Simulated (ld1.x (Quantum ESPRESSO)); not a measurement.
# Plane-wave convergence, TM potential for lawrencium (Lr)

* Element: Lr (Z = 103)
* Generator: ld1.x (Quantum ESPRESSO) 7.5
* Type: norm-conserving Troullier–Martins (Kleinman–Bylander form)
* Functional: PBE
* Relativity: scalar-relativistic
* Frozen core: [Xe] 4f14 5d10
* Valence charge: 25
* Reference configuration: 5f14 6s2 6p6 6d0 7s2 7p1
* Partial waves: 6p (bound): rc 2.05 bohr; 6d (bound, empty): rc 2.65 bohr; 5f (bound): rc 1.05 bohr; 6s (bound): rc 1.45 bohr
* Local potential: the s channel
* Core correction: Bessel-smoothed model core, default radius (core density twice the valence density)

Occupied shells without a wave of their own: 7p, 7s. They enter only through the test configuration that unscreens the potential, and ld1.x also counts them in the model core charge.

The pseudo-atom Hamiltonian at the reference potential is diagonalised in spherical Bessel functions j_l(qr) that vanish at 20 bohr, with q² up to the cutoff. All-electron valence levels (Ry): 6p -2.3776, 7p -0.1394, 6d -0.2169, 5f -1.0529, 6s -5.4163, 7s -0.4832.

Task: How do the lowest levels (Ry) of each channel move with the cutoff, and are there ghosts?

Result:

```csv
cutoff (Ry),p #1,p #2,p #3,d #1,d #2,f #1,s #1,s #2,s #3,Σ f·Δε (mRy)
8,-2.2525,-0.1284,0.0254,-0.1779,0.0323,0.0790,-4.5819,-0.4153,-0.0298,18450.3
18,-2.3632,-0.1411,0.0220,-0.2168,0.0295,0.0789,-5.1207,-0.4572,-0.0348,16611.9
35,-2.3772,-0.1419,0.0218,-0.2169,0.0295,0.0789,-5.3678,-0.4970,-0.0397,15952.6
55,-2.3776,-0.1420,0.0218,-0.2169,0.0295,0.0789,-5.3940,-0.4987,-0.0399,15893.8
90,-2.3776,-0.1420,0.0218,-0.2169,0.0295,-0.1434,-5.4141,-0.5014,-0.0403,12736.2
140,-2.3777,-0.1420,0.0218,-0.2169,0.0295,-0.9521,-5.4162,-0.5016,-0.0403,1409.5
230,-2.3777,-0.1420,0.0218,-0.2169,0.0295,-1.0526,-5.4164,-0.5016,-0.0403,2.7
400,-2.3777,-0.1420,0.0218,-0.2169,0.0295,-1.0528,-5.4164,-0.5016,-0.0403,0.0
```

Result: no extra level below or beside the all-electron valence levels (p, d, f, s tested); 10 mRy is reached at 230 Ry and 1 mRy at over 300 Ry.

ld1.x takes every shell without a wave as core, so the model core holds the 7p, 7s electrons as well and exchange and correlation see them twice. This cancels in the reference configuration, but the file is broken for other ones, and its errors say nothing about a proper core correction. Its largest configuration-test error is -2030 meV.

Time and hardware: the calculation behind this needed 2.5 s of wall time on one thread (processor not recorded).
